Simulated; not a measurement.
A set of 12 reactions (substitution), with CCSD(T)/CBS values in kJ/mol:

```json
{"reaction": "`C=C(C)CC` + `OBS` → `CSBO` + `C=C(C)C`", "ΔE": "10.2"}
{"reaction": "`[CH3][AlH][CH2][TeH]` + H₂S → `SC[TeH]` + `[CH3][AlH2]`", "ΔE": "91.1"}
{"reaction": "`C[Si](C)(C)CBCl` + HCl → `ClBCCl` + `C[SiH](C)C`", "ΔE": "98.7"}
{"reaction": "`[CH3][InH][C]#N` + `CCO` → `CCOC#N` + `[CH3][InH2]`", "ΔE": "132.5"}
{"reaction": "`CC1=C(C)B1` + `[OH][Ga]([OH])[Cl]` → `C[O][Ga]([OH])[Cl]` + `CC1=CB1`", "ΔE": "80.0"}
{"reaction": "`CNCC=S` + CH₃OH → `COCC=S` + CH₃NH₂", "ΔE": "14.6"}
{"reaction": "`BrC1=N[SiH2]1` + H–F → `FC1=N[SiH2]1` + HBr", "ΔE": "24.3"}
{"reaction": "`C[SiH2]N(C)[SiH3]` + `NB(N)O` → `COB(N)N` + `C[SiH2]N[SiH3]`", "ΔE": "11.3"}
{"reaction": "`C=C(C)C#CC` + H₂Se → `C=C(C)[SeH]` + `C#CC`", "ΔE": "28.8"}
{"reaction": "`CCOBS` + `CB(O)F` → `CCOB(C)F` + `OBS`", "ΔE": "4.6"}
{"reaction": "`CCSCN` + H₂S → `CCSCS` + NH₃", "ΔE": "-16.1"}
{"reaction": "`CBCSC` + CH₃OH → `CBCOC` + CH₃SH", "ΔE": "39.1"}
```

Gas-phase electronic energies from the program, PBE0-D4/def2-TZVP geometries. CBS: MP2 limit from def2 TZ/QZ plus the TZ coupled-cluster correction, frozen cores. This one scheme is used for every species. Functionals use def2-TZVPP. B3LYP here is the variant with VWN-RPA as its local correlation; programs differ in this. def2 core potentials past Kr. For Br, Ga, In, Se, Te outer-core shells are correlated without core-valence functions, which leaves a few kJ/mol of doubt a bond. Scalar relativity is left out up to krypton. Each species was taken in one conformer, which may not be the lowest. Close contacts that the SMILES don't draw, and that count in the energies: Te···Al 2.86 Å in `[CH3][AlH][CH2][TeH]`.

Give the mean, mean absolute and largest difference (level minus CCSD(T)/CBS, kJ/mol) for: PBE-D4, r2SCAN-D4, PBE0-D4, B3LYP-D4, ωB97X-V, r2SCAN, PBE0, B3LYP, HF/def2-TZVPP, MP2/def2-TZVPP, CCSD/def2-TZVPP, MP2/def2-QZVPP, MP2/CBS(def2), CCSD/CBS(def2). (An estimate is asked.)

The calculation gave: 
| level | mean | mean absolute | largest |
| --- | --- | --- | --- |
| PBE-D4 | -3.8 | 5.8 | -32.0 |
| r2SCAN-D4 | -3.5 | 5.9 | -26.3 |
| PBE0-D4 | -2.3 | 4.9 | -25.2 |
| B3LYP-D4 | -4.7 | 6.6 | -22.3 |
| ωB97X-V | -5.2 | 6.8 | -19.8 |
| r2SCAN | -4.1 | 6.4 | -25.8 |
| PBE0 | -4.0 | 6.9 | -23.9 |
| B3LYP | -7.4 | 10.2 | -20.0 |
| HF/def2-TZVPP | -8.7 | 12.2 | -29.9 |
| MP2/def2-TZVPP | 2.3 | 2.5 | 7.7 |
| CCSD/def2-TZVPP | -1.6 | 3.4 | -9.0 |
| MP2/def2-QZVPP | 2.8 | 3.6 | 10.4 |
| MP2/CBS(def2) | 3.2 | 4.4 | 12.5 |
| CCSD/CBS(def2) | -0.7 | 1.4 | -4.2 |

The largest T1 diagnostic in the set is 0.016, for `FC1=N[SiH2]1` (customary mark 0.02).

CCSD(T)/CBS is a level of theory with its own doubt, and the functionals carry their triple-zeta basis error, so these figures describe this set and don't rank the functionals.

Wall times of runs on species here (2 to 19 atoms): PBE-D4/def2-TZVPP single point (45 runs), 0.2 to 6 s each on 2 to 4 threads, plus one NVIDIA H100 GPU for 3 of the runs; r2SCAN-D4/def2-TZVPP single point (45 runs), 0.45 to 8 s each on 2 to 4 threads, plus one NVIDIA H100 GPU for 3 of the runs; MP2/def2-QZVPP single point (33 runs), 3.9 to 52 s each on 2 to 4 threads, plus one NVIDIA H100 GPU for 4 of the runs; PBE0-D4/def2-TZVP vibrational analysis (33 runs), 1.2 s to 4.1 min each on 2 to 4 threads, plus one NVIDIA H100 GPU for one of the runs. They ran on various AMD EPYC, Arm Neoverse and Intel Xeon processors (where recorded). Some hosts and some GPUs were shared with other jobs. The program was a development build.
